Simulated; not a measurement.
Reactions of CH9NOSi2 (`C[SiH2]N[SiH2]O`).

Program: an electronic-structure code. Geometries: PBE0-D4/def2-TZVP. ΔE: electronic, gas phase. CCSD(T)/CBS adds triple-zeta CCSD(T) − MP2 to the extrapolated MP2 energy (def2 sets, frozen cores). This one scheme is used for every species. DFT in def2-TZVPP. For Ga outer-core shells are correlated without core-valence functions, which leaves a few kJ/mol of doubt a bond. Scalar relativity is left out up to krypton. Each species was taken in one conformer, which may not be the lowest.

```
                                                                  reaction  MP2/CBS(def2) (kJ/mol)  ωB97X-V (kJ/mol)  PBE0-D4 (kJ/mol)
                       `C[SiH2]N[SiH2]O` + `SS` → `O[SiH2]SS` + `C[SiH2]N`                       6                10                 3
         `C[SiH2]N[SiH2]O` + `CCCC(C)CC` → `O[SiH2]N[SiH3]` + `CCCCC(C)CC`                      49                47                50
 `C[SiH2]N[SiH2]O` + `O=C1C[SiH]1O` → `C[SiH](O)N[SiH2]O` + `O=C1C[SiH2]1`                     -23               -26               -25
`C[SiH2]N[SiH2]O` + `[NH2][GaH][OH]` → `[NH2][GaH][O][SiH2]O` + `C[SiH2]N`                     -55               -57               -54
```

**Question.** Give the CCSD(T)/CBS values in the same order. (Estimate.)

**Answer.** Computed: 10, 48, -26, -56 kJ/mol.

Largest T1 diagnostic: 0.017, for `O=C1C[SiH2]1`.

Wall times of runs on species here (4 to 26 atoms): PBE0-D4/def2-TZVPP single point (12 runs), 0.65 to 7 s each on 2 to 6 threads, plus one NVIDIA H100 GPU for 4 of the runs; PBE0-D4/def2-TZVP vibrational analysis (6 runs), 11 s to 2.9 min each on 2 to 4 threads. They ran on various AMD EPYC and Arm Neoverse processors (where recorded). Some hosts and some GPUs were shared, and the program was a development build.
